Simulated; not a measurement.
A set of 12 reactions (ligand exchange), with CCSD(T)/CBS values in kJ/mol:

```tsv
reaction	ΔE
`O[C@@H](F)[Si@H](O)F` + `CBO` → `CBO[SiH](O)F` + `OCF`	-140.8
`CBC=O` + `NBN` → `CBNBN` + `C=O`	-129.3
`C[O][GeH2][Cl]` + `CN[SiH2]Cl` → `C[N]([SiH2]Cl)[GeH2][Cl]` + CH₃OH	2.3
`BO[SiH](N)[SiH3]` + `[OH][Ge][OH]` → `[OH][Ge][O][SiH3]` + `BO[SiH2]N`	-114.0
`[OH][In]([Cl])[Cl]` + `O[SiH3]` → `[SiH3][O][In]([Cl])[Cl]` + H₂O	-18.6
`[F][Sn]([F])([F])[GeH3]` + CH₃NH₂ → `C[NH][GeH3]` + `[F][SnH]([F])[F]`	70.0
`BS[SiH2]BC` + `BNC` → `BN(C)BC` + `BS[SiH3]`	-112.4
`C[SiH2][SiH2][AlH2]` + H–F → `F[SiH2][AlH2]` + `C[SiH3]`	-101.9
`[F][SnH2][AsH2]` + `OC(F)(F)F` → `[F][SnH2][O]C(F)(F)F` + `[AsH3]`	17.5
`[OH][In]([Cl])[Cl]` + NH₃ → `[NH2][In]([Cl])[Cl]` + H₂O	8.3
`[NH2][GeH2][F]` + `BCS` → `BC[S][GeH2][F]` + NH₃	-36.1
`C[B](Cl)[InH2]` + `[SiH3]N[SiH3]` → `[SiH3][N]([SiH3])[InH2]` + `CBCl`	-63.0
```

Program: an electronic-structure code. Geometries: PBE0-D4/def2-TZVP. ΔE: electronic, gas phase. CCSD(T)/CBS is the MP2 limit (def2-TZVPP, def2-QZVPP) plus CCSD(T) − MP2 in def2-TZVPP, frozen cores. This one scheme is used for every species. Functionals use def2-TZVPP. def2 core potentials past Kr. For As, Ge, In, Sn outer-core shells are correlated without core-valence functions, which leaves a few kJ/mol of doubt a bond. Scalar relativity is left out up to krypton. Each species was taken in one conformer, which may not be the lowest.

Problem. Give the mean, mean absolute and largest difference (level minus CCSD(T)/CBS, kJ/mol) for: PBE-D4, r2SCAN-D4, ωB97X-V, ωB97M-V, B2PLYP, r2SCAN, PBE0, HF/def2-TZVPP, MP2/def2-TZVPP, MP2/def2-QZVPP, SCS-MP2/def2-QZVPP, HF/CBS(def2), MP2/CBS(def2), CCSD/CBS(def2). (Estimate.)

Solution. The program gave:
| level | mean | mean absolute | largest |
| --- | --- | --- | --- |
| PBE-D4 | 12.4 | 13.4 | 28.6 |
| r2SCAN-D4 | 5.2 | 5.7 | 9.4 |
| ωB97X-V | 2.5 | 5.4 | 8.6 |
| ωB97M-V | 1.8 | 3.9 | 9.4 |
| B2PLYP | 1.1 | 5.2 | -15.1 |
| r2SCAN | 5.5 | 6.1 | 10.6 |
| PBE0 | 9.3 | 9.4 | 18.7 |
| HF/def2-TZVPP | -6.8 | 14.7 | -41.9 |
| MP2/def2-TZVPP | -3.1 | 3.7 | -9.9 |
| MP2/def2-QZVPP | -3.0 | 3.4 | -9.6 |
| SCS-MP2/def2-QZVPP | -4.1 | 5.6 | -14.7 |
| HF/CBS(def2) | -7.9 | 15.6 | -45.3 |
| MP2/CBS(def2) | -2.3 | 3.3 | -8.0 |
| CCSD/CBS(def2) | -0.6 | 2.1 | -6.2 |

The largest T1 diagnostic in the set is 0.016, for `CBC=O` (customary mark 0.02).

CCSD(T)/CBS is a level of theory with its own doubt, and the functionals carry their triple-zeta basis error, so these figures describe this set and don't rank the functionals.

Wall-clock times of runs on species here (2 to 14 atoms): PBE-D4/def2-TZVPP single point (45 runs), 0.2 to 5.5 s each on 2 to 4 threads, plus one NVIDIA H100 GPU for one of the runs; B97M-V/def2-TZVPP single point (37 runs), 0.45 to 18 s each on 2 to 4 threads; MP2/def2-QZVPP single point (35 runs), 4.3 to 50 s each on 2 to 4 threads, plus one NVIDIA H100 GPU for 2 of the runs; PBE0-D4/def2-TZVP vibrational analysis (37 runs), 0.8 s to 5.1 min each on 2 to 4 threads, plus one NVIDIA H100 GPU for one of the runs. They ran on various AMD EPYC, Arm Neoverse and Intel Xeon processors (where recorded). Some hosts and some GPUs were shared, so the times are rough. The program was a development build.
